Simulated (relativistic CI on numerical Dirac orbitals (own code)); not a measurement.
**Sensitivity of the levels of Cm21+ to α and to the nuclear radius**

These numbers are calculated, not measured: Dirac-Coulomb-Breit CI, orbitals from a KLI potential per configuration, derivatives by finite differences, unscaled Slater integrals, QED left out (own radial code, finite nucleus).

Configuration list (outside the closed core [Kr] 4d10 4f14): 5s²5p⁶5d⁷, 5s²5p⁶5d⁶5f, 5s²5p⁵5d⁸, 5s²5p⁶5d⁶6s, 5s²5p⁴5d⁹, 5s5p⁶5d⁸, 5s²5p⁶5d⁵6s², 5s²5p⁶5d⁶6d. Levels of other configurations are missing.

With x = (α/α₀)² − 1 an excitation energy changes as ω = ω₀ + qx; K = 2q/ω₀ is the relative enhancement. Terms are leading LS components, so labels can repeat. The field-shift factor is F = δν/δ⟨r²⟩ for the transition from the lowest level.

Lowest level 5s²5p⁶5d⁷ ⁴F9/2.

| Level | ω₀ (cm⁻¹) | q (cm⁻¹) | F (GHz/fm²) |
| --- | --- | --- | --- |
| 5s²5p⁶5d⁷ ²P3/2 | 21509 | -172.2 | -0.499 |
| 5s²5p⁶5d⁷ ²D5/2 | 34403 | 4089 | 2.11 |
| 5s²5p⁶5d⁷ ⁴F7/2 | 96970 | 104800 | 15 |
| 5s²5p⁶5d⁷ ²H9/2 | 113566 | 101800 | 15 |
| 5s²5p⁶5d⁷ ⁴P3/2 | 114203 | 104900 | 16.5 |
| 5s²5p⁶5d⁷ ⁴P5/2 | 118507 | 106900 | 16.9 |
| 5s²5p⁶5d⁷ ⁴P1/2 | 121522 | 104300 | 14.4 |
| 5s²5p⁶5d⁷ ²H11/2 | 131738 | 102700 | 15.9 |
| 5s²5p⁶5d⁷ ²F7/2 | 140673 | 106500 | 17.1 |
| 5s²5p⁶5d⁷ ²F5/2 | 149362 | 100300 | 17.4 |
| 5s²5p⁶5d⁷ ²D3/2 | 181509 | 106600 | 19.9 |
| 5s²5p⁶5d⁷ ⁴F5/2 | 209975 | 206600 | 30.1 |
| 5s²5p⁶5d⁷ ⁴P3/2 | 216270 | 207300 | 29.6 |
| 5s²5p⁶5d⁷ ²P1/2 | 227096 | 209800 | 29 |
| 5s²5p⁶5d⁷ ²H9/2 | 230680 | 207600 | 31.2 |
| 5s²5p⁶5d⁷ ²F7/2 | 235879 | 204100 | 30.8 |
| 5s²5p⁶5d⁷ ²D5/2 | 281352 | 207300 | 33.2 |
| 5s²5p⁶5d⁷ ²D3/2 | 334972 | 312200 | 44.8 |
| 5s²5p⁶5d⁶6s ⁶D9/2 | 981019 | -518100 | 1870 |
| 5s²5p⁵5d⁸ ⁴G°11/2 | 988231 | 145400 | 67.5 |
| 5s²5p⁵5d⁸ ⁴F°9/2 | 996250 | 121400 | 67.8 |
| 5s²5p⁵5d⁸ ²D°5/2 | 997351 | 136700 | 67.7 |
| 5s²5p⁶5d⁶6s ²F7/2 | 997747 | -511500 | 1830 |

At this charge energies of transitions that change n are usually good to better than 1 %, and those within a shell (Δn = 0) to a few per cent. Terms inside the open d or f shell come out 10 to 20 % too wide with unscaled integrals.

(1) Which transition from the lowest level has the largest |K|?

Answers

(1) 5s²5p⁶5d⁷ ⁴F7/2 at 96970 cm⁻¹, K = 2.16.
